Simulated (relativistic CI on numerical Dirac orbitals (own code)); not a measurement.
**Level scheme of Fr⁶¹⁺**

Computed by Dirac-Coulomb-Breit CI, KLI orbitals optimised for each configuration, a model potential for QED, unscaled Slater integrals (own radial code, finite nucleus).

CI space (outside the closed core [Ne]): 3s2 3p6 3d8, 3s2 3p5 3d9, 3s2 3p4 3d10, 3s 3p6 3d9, 3p6 3d10, 3s 3p5 3d10, 3s2 3p6 3d7 4s, 3s2 3p6 3d7 4p, 3s2 3p4 3d9 4s, 3s2 3p6 3d7 4d, 3s2 3p4 3d9 4p, 3s2 3p5 3d8 4s, 3s2 3p6 3d7 4f, 3s2 3p4 3d9 4d, 3s2 3p5 3d8 4p, 3s 3p5 3d9 4s. Levels of other configurations are missing.

The lowest level is 3s2 3p6 3d8 3F_4, with 84 % of that term; Hund's rules for 3s2 3p6 3d8 give 3F with J = 4, in agreement.

```csv
No.,Configuration,Term,J,E (eV),%,Next component (%)
1,3s2 3p6 3d8,3F,4,0.00,84,16 1G
2,3s2 3p6 3d8,1D,2,11.32,49,43 3P
3,3s2 3p6 3d8,1S,0,36.87,54,46 3P
4,3s2 3p6 3d8,3F,3,144.10,100,
5,3s2 3p6 3d8,3P,2,156.08,51,29 3F
6,3s2 3p6 3d8,1G,4,161.92,84,16 3F
7,3s2 3p6 3d8,3P,1,162.99,100,
8,3s2 3p6 3d8,3F,2,297.01,63,31 1D
9,3s2 3p6 3d8,3P,0,327.41,54,46 1S
10,3s2 3p5 3d9,3F°,4,596.70,100,
11,3s2 3p5 3d9,1D°,2,609.06,51,39 3P°
12,3s2 3p5 3d9,3D°,3,628.97,76,19 1F°
13,3s2 3p5 3d9,1P°,1,642.67,56,35 3P°
14,3s2 3p5 3d9,3D°,2,759.57,54,18 3F°
15,3s2 3p5 3d9,3P°,0,769.43,100,
16,3s2 3p5 3d9,3P°,1,770.98,48,43 3D°
17,3s2 3p5 3d9,3F°,3,771.21,55,43 1F°
18,3s2 3p4 3d10,3P,2,1234.41,67,32 1D
19,3s2 3p4 3d10,1S,0,1261.07,65,35 3P
20,3s2 3p5 3d9,3P°,2,1322.25,48,36 3D°
21,3s2 3p5 3d9,3F°,3,1330.45,40,38 1F°
22,3s2 3p5 3d9,3F°,2,1447.50,74,20 1D°
23,3s2 3p5 3d9,3D°,1,1488.04,48,35 1P°
24,3s 3p6 3d9,3D,3,1626.17,100,
25,3s 3p6 3d9,1D,2,1640.22,51,48 3D
26,3s 3p6 3d9,3D,1,1774.25,100,
27,3s 3p6 3d9,3D,2,1781.42,52,45 1D
28,3s2 3p4 3d10,3P,1,1934.60,100,
29,3s2 3p4 3d10,1D,2,1952.89,66,31 3P
30,3s 3p5 3d10,3P°,2,2224.84,100,
31,3s 3p5 3d10,1P°,1,2269.45,62,38 3P°
32,3d7(4F) 4s,5F,5,2479.13,55,38 3G
33,3d7(4F) 4s,3F,4,2483.61,44,21 1G
34,3d7(2P) 4s,3P,2,2497.08,51,18 3D
35,3d7(2P) 4s,1P,1,2498.83,32,31 3P
36,3d7(2D) 4s,3D,3,2506.10,52,22 5P
37,3d7(2D) 4s,1D,2,2508.79,31,22 3D
38,3d7(2G) 4p,3F°,4,2605.84,34,29 5D°
39,3d7(4F) 4p,3G°,5,2608.06,37,16 3H°
40,3d7(2P) 4p,3P°,1,2623.06,30,21 3D°
41,3d7(2P) 4p,3D°,2,2623.95,29,23 3F°
42,3d7(4F) 4s,5F,4,2624.77,73,11 3F
43,3d7(4F) 4s,3F,3,2627.65,46,34 5F
44,3d7(2D) 4p,3P°,2,2632.31,28,27 3D°
45,3d7(4F) 4s,5F,5,2632.42,39,26 3H
46,3d7(2D) 4p,3F°,3,2633.63,27,23 3D°
47,3d7(4F) 4s,3F,4,2635.33,38,37 3H
48,3d7(2D) 4s,3D,1,2638.73,27,26 3P
49,3d7(4P) 4s,5P,2,2638.75,33,21 3D
50,3d7(4P) 4s,5P,3,2640.18,54,22 3D
51,3d7(2H) 4s,3H,6,2642.78,100,
52,3d7(2P) 4s,3P,1,2643.17,47,26 5P
53,3d7(4P) 4s,3P,2,2644.67,47,15 1D
54,3d7(2P) 4s,3P,0,2645.07,100,
55,3d7(2H) 4s,1H,5,2645.31,59,40 3H
56,3d7(2F) 4s,3F,4,2653.54,61,19 3G
57,3d7(2F) 4s,3F,3,2654.34,43,33 3G
58,3s2 3p4 3d10,3P,0,2654.90,65,35 1S
59,3d7(2F) 4s,1F,3,2658.79,39,30 3D
60,3d7(2F) 4s,3F,2,2659.10,60,19 1D
61,3d7(2D) 4s,3D,1,2681.52,89,5 1P
62,3d7(2D) 4s,3D,2,2682.79,53,36 1D
63,3d7(4F) 4p,5F°,3,2752.02,31,25 5D°
64,3d7(4F) 4p,5G°,4,2752.64,36,24 3G°
65,3d7(2H) 4p,3I°,5,2760.06,28,25 3G°
66,3d7(4F) 4p,5D°,4,2761.13,24,23 3F°
67,3d7(2D) 4p,3F°,2,2765.02,30,21 5G°
68,3d7(2D) 4p,3D°,1,2765.05,38,27 5D°
69,3d7(4P) 4p,5P°,2,2766.02,21,19 3D°
70,3d7(2P) 4p,3P°,0,2767.48,43,41 5D°
```

Energies count from the lowest computed level; ° marks odd parity. Percentages are summed over parent terms; the parents shown are those of the largest component, closed shells are left out there.

The mean weight of the leading LS term, summed over parents, in these 70 levels is 56 %, and that of the leading jj configuration (from the same eigenvectors) 99 %, so jj coupling describes them better and the LS labels are nominal.

At this charge energies of transitions that change n are usually good to better than 1 %, and those within a shell (Δn = 0) to a few per cent.

LS names give the leading component of a level, which can be under half, so a name can repeat, a term be missing and a line seem to break the LS rules.

Time and hardware: the calculation behind this took 1.7 s (wall time) on one thread (processor not recorded).
